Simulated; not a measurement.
Compare A (`[CH3][AlH-]([CH3])[OH2+]`) with its isomer B (`C[O+](C)[AlH3-]`).

Calculated with an electronic-structure code (gas phase, PBE0-D4/def2-TZVP geometries, no zero-point term in ΔE). CBS: MP2 limit from def2 TZ/QZ plus the TZ coupled-cluster correction, frozen cores. This one scheme is used for every species. Functionals use def2-TZVPP. One conformer a species, not always the lowest.

A:

Z-matrix (Å, degrees):
```
C
Al 1 1.963
H 1 1.096 2 111.0
H 1 1.095 2 112.3 3 119.3
H 1 1.095 2 112.3 3 -119.3
C 2 1.975 1 118.9 3 76.2
O 2 2.048 1 103.5 3 -177.4
H 2 1.613 1 117.8 3 -76.0
H 6 1.096 2 113.4 1 170.2
H 6 1.096 2 110.6 1 -70.8
H 6 1.097 2 112.6 1 47.5
H 7 0.964 2 108.4 1 119.3
H 7 0.964 2 110.9 1 -123.0
```

B:

Z-matrix (Å, degrees):
```
C
O 1 1.425
H 1 1.088 2 106.9
H 1 1.092 2 109.2 3 119.2
H 1 1.094 2 110.2 3 -119.5
C 2 1.425 1 113.2 3 -178.8
Al 2 1.981 1 117.0 3 40.3
H 6 1.088 2 106.9 1 178.8
H 6 1.092 2 109.2 1 59.6
H 6 1.094 2 110.2 1 -61.6
H 7 1.599 2 98.6 1 -171.4
H 7 1.605 2 99.3 1 69.5
H 7 1.599 2 98.6 1 -49.7
```

(1) Which isomer does CCSD(T)/CBS put lower? Give the gap. (Estimate.)

(2) Give E(B) − E(A) in kcal/mol with LDA (SPW92), BLYP-D4, CCSD(T)/def2-SVP, CCSD/def2-TZVPP, ωB97M-V, B2PLYP, MP2/def2-TZVPP. (An estimate is asked.)

(3) Does the order hold for the free energy at 298.15 K (harmonic terms from PBE0-D4)? (Estimate.)

Largest T1 diagnostic: 0.010.

## Answers

(1) Computed: A, by 37.6 kcal/mol.

(2) Computed: LDA (SPW92) 36.0, BLYP-D4 33.9, CCSD(T)/def2-SVP 29.5, CCSD/def2-TZVPP 35.6, ωB97M-V 37.2, B2PLYP 36.3, MP2/def2-TZVPP 39.1. None reverses the order clearly.

(3) The program gave: Yes: G(B) − G(A) = +38.7 kcal/mol, for one conformer each.

The D4 term adds −1.0 kcal/mol with B3LYP and −0.5 kcal/mol with PBE0; it sums over pairs of atoms, weighted by their polarisabilities, and B3LYP, whose exchange is more repulsive, gets the larger term. Leaving LDA and LC-ωPBE aside and taking each functional with its dispersion term where it has one, the values, not all of them listed here, spread over 5.2 kcal/mol, from B97M-V to r2SCANh-D4. LDA lies −2.0 kcal/mol from PBE without D4.

B3LYP here is the variant with VWN-RPA as its local correlation; programs differ in this.

Wall-clock times of runs on species here (13 atoms): BLYP-D4/def2-TZVPP single point (2 runs), 1.9 to 3.3 s each on 2 to 4 threads; LC-wPBE/def2-TZVPP single point, 3.8 s on 2 threads; r2SCANh-D4/def2-TZVPP single point (2 runs), 4.1 to 6.5 s each on 2 to 4 threads; B97M-V/def2-TZVPP single point (2 runs), 8.5 to 11 s each on 2 to 4 threads; PBE0-D4/def2-TZVP relaxation (2 runs), 16 to 31 s each on 2 to 4 threads, plus one NVIDIA H100 GPU for one of the runs; PBE0-D4/def2-TZVP vibrational analysis (2 runs), 2.2 to 2.3 min each on 2 to 4 threads, plus one NVIDIA H100 GPU for one of the runs. They ran on AMD EPYC 7R13 or Arm Neoverse V2. The hosts and some GPUs were shared, and the program was a development build.
